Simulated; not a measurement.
Reactions of `CB(C)[SiH3]`.

Gas-phase electronic energies from the program, PBE0-D4/def2-TZVP geometries. CCSD(T)/CBS is the MP2 limit (def2-TZVPP, def2-QZVPP) plus CCSD(T) − MP2 in def2-TZVPP, frozen cores. This one scheme is used for every species. Each species was taken in one conformer, which may not be the lowest.

**Question.** Order these by ΔE at CCSD(T)/CBS, lowest first. (Estimate.)
A. `CB(C)[SiH3]` + `C=N` → `C=NB(C)[SiH3]` + CH₄
B. `CB(C)[SiH3]` + `N[SiH](O)S` → `N[SiH](O)S[SiH3]` + `CBC`
C. `CB(C)[SiH3]` + `C=CC[SiH3]` → `[SiH3]/C=C/C[SiH3]` + `CBC`
D. `CB(C)[SiH3]` + `B1CO1` → `[SiH3]B1CO1` + `CBC`
E. `CB(C)[SiH3]` + `C[SiH3]` → `CB(C)C[SiH3]` + SiH₄
F. `CB(C)[SiH3]` + `C[Si]O` → `CO[Si]C` + `CB[SiH3]`
G. `CB(C)[SiH3]` + `OCF` → `FCO[SiH3]` + `CBC`
H. `CB(C)[SiH3]` + `BC` → `CBB(C)[SiH3]` + CH₄

**Answer.** A (-121.1 kJ/mol), G (-99.6 kJ/mol), B (-83.0 kJ/mol), E (-41.6 kJ/mol), C (-22.8 kJ/mol), D (-13.0 kJ/mol), H (-0.6 kJ/mol), F (+106.3 kJ/mol).

Largest T1 diagnostic: 0.016, for `[SiH3]B1CO1`.

Wall-clock times of runs on species here: PBE0-D4/def2-TZVP vibrational analysis (18 runs), 1.7 s to 4.9 min each. They ran on 2 to 4 threads of various Arm Neoverse processors (where recorded). Some shared hosts; development build.
